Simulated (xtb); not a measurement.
xtb input (GFN-FF):

```bash
xtb mol.xyz --gfnff --opt tight --chrg 0 --uhf 0
```
mol.xyz:
```
2

Sn    -0.00000000    -0.00000000    -0.25264832
O      0.00000000     0.00000000     1.57905201
```

End of the output:

```
         :::::::::::::::::::::::::::::::::::::::::::::::::::::
         ::                     SUMMARY                     ::
         :::::::::::::::::::::::::::::::::::::::::::::::::::::
         :: total energy              -0.198797846997 Eh    ::
         :: gradient norm              0.000533931828 Eh/a0 ::
         ::.................................................::
         :: bond energy               -0.116745018689 Eh    ::
         :: angle energy               0.000000000000 Eh    ::
         :: torsion energy             0.000000000000 Eh    ::
         :: repulsion energy           0.019782435850 Eh    ::
         :: electrostat energy        -0.101449252860 Eh    ::
         :: dispersion energy         -0.000386011298 Eh    ::
         :: HB energy                  0.000000000000 Eh    ::
         :: XB energy                  0.000000000000 Eh    ::
         :: bonded atm energy          0.000000000000 Eh    ::
         :: external energy            0.000000000000 Eh    ::
         :: add. restraining           0.000000000000 Eh    ::
         :: total charge               0.000000000000 e     ::
         :::::::::::::::::::::::::::::::::::::::::::::::::::::

           -------------------------------------------------
          |                Property Printout                |
           -------------------------------------------------

molecular dipole:
                 x           y           z       tot (Debye)
 q only:        0.000       0.000      -1.626       4.133
           -------------------------------------------------
          |                Geometry Summary                 |
           -------------------------------------------------

      molecular mass/u    :      134.7095175
   center of mass at/Å    :        0.0000000       0.0000000      -0.0169985
  moments of inertia/u·Å² :        0.0000000E+00   0.4488406E+02   0.4488406E+02
rotational constants/cm⁻¹ :             Infinity   0.3755817E+00   0.3755817E+00

optimized geometry written to: xtbopt.xyz

           -------------------------------------------------
          | TOTAL ENERGY               -0.198797846997 Eh   |
          | GRADIENT NORM               0.000533931828 Eh/α |
           -------------------------------------------------
########################################################################
[WARNING] Runtime exception occurred
-1- gfnff_setup: Could not read topology file.
########################################################################

------------------------------------------------------------------------
------------------------------------------------------------------------
 total:
 SCF:
 ANC optimizer:
```
